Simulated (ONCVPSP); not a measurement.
Pseudopotential generation for lawrencium: ONCV, PBE, fully relativistic.

ONCVPSP 4.0.1 input, shortened (lines: element, Z, core and valence counts, functional; n l f; lmax; l rc ep ncon nbas qcut; lloc lpopt rc5 dvloc0; l nproj debl; icmod fcfact rcfact), PBE, fully relativistic:

```
  Lr 103.00   15    4        4      upf
    1    0    2.00
    2    0    2.00
    2    1    6.00
    3    0    2.00
    3    1    6.00
    3    2   10.00
    4    0    2.00
    4    1    6.00
    4    2   10.00
    4    3   14.00
    5    0    2.00
    5    1    6.00
    5    2   10.00
    6    0    2.00
    6    1    6.00
    5    3   13.50
    6    2    0.50
    7    0    2.00
    7    1    1.00
    3
    0    2.40    0.00    4    7    2.50
    1    3.20    0.00    3    8    3.10
    2    3.75    0.00    4    9    3.90
    3    1.25    0.00    3    8   13.60
    3    5    1.25    0.00
    0    2    2.80
    1    1    0.80
    2    2    2.70
    3    0    1.40
    3    2.75    1.40
```

Open shells are filled in proportion to 2j + 1.

All-electron outer shells of the reference configuration (PBE, scalar-relativistic, ld1.x):

```json
{"shell": "6s", "level (eV)": "-75.94", "outermost node (bohr)": "0.62", "outermost maximum (bohr)": "1.07"}
{"shell": "6p", "level (eV)": "-34.01", "outermost node (bohr)": "0.72", "outermost maximum (bohr)": "1.30"}
{"shell": "5f", "level (eV)": "-16.97", "outermost node (bohr)": "0.35", "outermost maximum (bohr)": "0.76"}
{"shell": "7s", "level (eV)": "-6.93", "outermost node (bohr)": "1.39", "outermost maximum (bohr)": "2.76"}
{"shell": "6d", "level (eV)": "-3.57", "outermost node (bohr)": "0.85", "outermost maximum (bohr)": "1.97"}
{"shell": "7p", "level (eV)": "-1.98", "outermost node (bohr)": "1.82", "outermost maximum (bohr)": "4.12"}
```

What the tests gave:

| Quantity | Value |
| --- | --- |
| Cutoffs needed | 73 Ha and 81 Ha (the cutoffs (Ha) at which the residual kinetic energy of the hardest occupied pseudo-wave falls to 1 and 0.1 mHa per electron) |
| Ghost test | ghosts flagged at negative energy: s at -394.4 eV, s at -52.1 eV, p3/2 at -381.3 eV, p3/2 at -40.8 eV, d5/2 at -46.2 eV and 3 more; no localised positive-energy state flagged; a true bound ghost makes a file unfit for plane-wave use |
| Configuration tests | 3 of 4 tests not solved or not reliable |
| rms error of d²Exc/dni dnj | 6.61 mHa without and 5.33 mHa with the model core |

Note: ghosts flagged at negative energy: s at -394.4 eV, s at -52.1 eV, p3/2 at -381.3 eV, p3/2 at -40.8 eV, d5/2 at -46.2 eV and 3 more; no localised positive-energy state flagged. A true bound ghost makes a file unfit for plane-wave use. The potential misses its own reference levels by up to 1.6 eV, so it is not fit for use.

Generation and tests took about 11 s on one core of a shared server CPU.
